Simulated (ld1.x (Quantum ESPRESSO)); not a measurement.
# Logarithmic derivatives: francium (Fr), TM

```json
{
 "Element": "Fr (Z = 87)",
 "Generator": "ld1.x (Quantum ESPRESSO) 7.5",
 "Type": "norm-conserving Troullier–Martins (Kleinman–Bylander form)",
 "Functional": "PBEsol",
 "Relativity": "scalar-relativistic",
 "Frozen core": "[Rn]",
 "Valence charge": "1",
 "Reference configuration": "6d0.5 7s0.5 7p0",
 "Partial waves": "7s (bound): rc 4.15 bohr; 7p (bound, empty): rc 3.85 bohr; 6d (bound): rc 4.20 bohr",
 "Local potential": "the d channel",
 "Core correction": "Bessel-smoothed model core inside 2.95 bohr"
}
```

The phase is arctan(r·u′/u) with u = r·R(r), unwrapped; energies in Ry, scanned from -2 to 5 Ry. A pole is an energy at which the radial function vanishes at the test radius. The pseudo phase is shifted by a multiple of π to meet the all-electron one at the reference energy, and phase errors are pseudo minus all-electron; the curves can meet again beyond the range given. Levels narrower than the energy grid can be missing from the lists of poles. Where the grid stepped over a known ghost or core level, its pole and its step of π were put in at the level’s energy.

Problem. For each channel, where are the poles, and over which energies does the pseudopotential scatter like the atom?

Solution.

```json
{"channel": "s", "radius (bohr)": "4.55", "reference energy (Ry)": "-0.17", "poles, all-electron": "0.64, 3.83", "poles, pseudo": "-0.21, 0.67, 2.96", "unbroken range about the reference energy with phases within 0.05 rad": "-0.2 to 1.5", "phase error 1 Ry above the reference energy (rad)": "+0.005"}
{"channel": "p", "radius (bohr)": "4.55", "reference energy (Ry)": "-0.06", "poles, all-electron": "-0.88, 1.42, 4.87", "poles, pseudo": "0.09, 2.61", "unbroken range about the reference energy with phases within 0.05 rad": "-0.5 to 0.0", "phase error 1 Ry above the reference energy (rad)": "-2.789"}
{"channel": "d", "radius (bohr)": "4.55", "reference energy (Ry)": "-0.03", "poles, all-electron": "0.40, 2.77", "poles, pseudo": "0.40, 2.63", "unbroken range about the reference energy with phases within 0.05 rad": "below 1.1", "phase error 1 Ry above the reference energy (rad)": "-0.015"}
```

Note: ghost states, extra bound levels that the all-electron valence spectrum of the same l lacks: p at -559.4 eV, s at -2.87 eV. A true bound ghost makes a file unfit for plane-wave use.

Phases in the p channel:

```tsv
E (Ry)	all-electron	pseudo
-2.00	1.401	-1.733
-1.76	1.386	-1.744
-1.52	1.365	-1.757
-1.28	1.326	-1.773
-1.04	1.154	-1.794
-0.80	-1.703	-1.823
-0.56	-1.810	-1.862
-0.32	-1.897	-1.925
-0.08	-2.046	-2.047
0.16	-2.464	-5.207
0.40	-3.698	-5.698
0.64	-4.350	-6.627
0.88	-4.548	-7.279
1.12	-4.641	-7.532
1.36	-4.700	-7.652
1.60	-4.745	-7.721
1.84	-4.788	-7.767
2.08	-4.835	-7.801
2.32	-4.901	-7.827
2.56	-5.021	-7.850
2.80	-5.361	-7.870
3.04	-6.710	-7.889
3.28	-7.453	-7.908
3.52	-7.639	-7.930
3.76	-7.720	-7.955
4.00	-7.766	-7.988
4.24	-7.798	-8.038
4.48	-7.822	-8.125
4.72	-7.842	-8.336
4.96	-7.860	-9.207
```

The run behind this took 1.2 s (wall time) on one thread (processor not recorded).
